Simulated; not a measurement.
The input:
Input:
```yaml
crystal:
  periodic: [false, false, false]
  atoms:
    - {symbol: O, position_ang: [-0.00000000, -0.00000000, -1.99737313]}
    - {symbol: B, position_ang: [-0.00000000, -0.00000000, -0.80940457]}
    - {symbol: B, position_ang: [0.00000000, 0.00000000, 0.80940457]}
    - {symbol: O, position_ang: [0.00000000, 0.00000000, 1.99737313]}
basis:
  gaussian:
    orbitals: cc-pVDZ
magnetization: {spin_polarized: false}
correlation: {method: ccsd_t}
```

Q: What is the computed coupled-cluster correlation energy (without the perturbative part) (CCSD(T)/cc-pVDZ)?

A: -0.5227 Eh

Q: Estimate the total energy that CCSD(T)/cc-pVDZ returns for this input.

A: -199.743402 Ha
